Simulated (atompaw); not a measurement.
PBE PAW (atompaw) dataset for Cl, non-relativistic all-electron reference.

atompaw 4.2.0.5 was run on this input:

```
Cl 17
GGA-PBE loggrid 1500 logderivrange -20 5 626
3 3 0 0 0 0
3 1 5
0 0 0
c
v
v
v
v
2
0.80 0.70 0.55 0.55
n
n
y
0.4
n
custom rrkj gramschmidtortho sinc
3 0 ultrasoft
0.50
0.80
0.50
0.60
0.80
PWSCFOUT
UPFDX 0.0125d0 UPFXMIN -7.d0 UPFZMESH 17.d0
END
```

Command:

```bash
atompaw < Cl.input > Cl.log
```

Output (summary file):

```
Completed calculations for Cl (AE)

 Exchange-correlation type: GGA, Perdew-Burke-Ernzerhof

 Radial integration grid is logarithmic
 r0 =   4.7245608E-04 h =   8.0317534E-03   n =      1500 rmax =   8.0000000E+01

 Non-relativistic calculation

 AEatom converged in  31 iterations
   nz     =  17.00
   delta  =       9.195698024184E-16

 All Electron Orbital energies:
  n  l      occupancy      energy
  1  0      2.0000000E+00 -2.0142205E+02
  2  0      2.0000000E+00 -1.8446437E+01
  3  0      2.0000000E+00 -1.5088487E+00
  2  1      6.0000000E+00 -1.4080189E+01
  3  1      5.0000000E+00 -6.3278872E-01

 Total energy
   Total                    :     -919.92517711561334

 ---
 Completed calculations for Cl (SC)

 Exchange-correlation type: GGA, Perdew-Burke-Ernzerhof

 Radial integration grid is logarithmic
 r0 =   4.7245608E-04 h =   8.0317534E-03   n =      1500 rmax =   8.0000000E+01

 Non-relativistic calculation

 SCatom converged in   2 iterations
   nz     =  17.00
   delta  =       3.415321625921E-17

 Valence Electron Orbital energies:
  n  l      occupancy      energy
   2  0      2.0000000E+00 -1.8446437E+01
   3  0      2.0000000E+00 -1.5088487E+00
   2  1      6.0000000E+00 -1.4080189E+01
   3  1      5.0000000E+00 -6.3278872E-01

 Total energy
   Total                    :     -919.92517712207484
   Valence                  :     -383.60426119198007

 PAW parameters:
       lmax =            2
         rc =   0.80191623003186829
        irc =          927
   rc_shape =   0.70515335370480903
    rc_vloc =   0.54962790042096299
    rc_core =   0.54962790042096299
   Vloc: Non norm-conserving form with l= 3;e=   0.0000E+00
   Projector type: RRKJ pseudization + Gram-Schmidt ortho.
   Sinc^2 compensation charge shape zeroed at   7.0515E-01

 Number of basis functions     5
 No.   n  nodes  l      Energy         Cp coeff         Occ
  1    2    1    0   -0.1844644E+02  0.1000000E+01  0.2000000E+01
  2    3    2    0   -0.1508849E+01 -0.2552054E+00  0.2000000E+01
  3    2    0    1   -0.1408019E+02  0.1000000E+01  0.6000000E+01
  4    3    1    1   -0.6327887E+00  0.1400702E+00  0.5000000E+01
  5  999    0    2    0.4000000E+00  0.1000000E+01  0.0000000E+00

 Eigenvalues of overlap operator (in the basis of projectors):
    1        2.21142256E-01
    2        1.93780357E+00
    3        4.11789067E+00
    4        2.57929890E+01
    5        2.66781598E+02

 Orbital leakage outside PAW augmentation regions
   orb  is_core?  %out_of_sphere
   1 0    T           0.00
   2 0    F           4.89
   3 0    F          93.08
   2 1    F           4.59
   3 1    F          94.97

 Summary of PAW energies
   Total valence energy     :   -383.59106742192500
   Smooth energy            :    241.88134614215267
   One center               :   -625.47241356407767
   Smooth kinetic           :    223.30926648283818
   Vloc energy              :    -52.93252233263147
   Smooth exch-corr         :    -31.97943606690513
   One-center xc            :    -23.95248707711630
```

The run took about 0.4 s on one core of a shared server CPU.
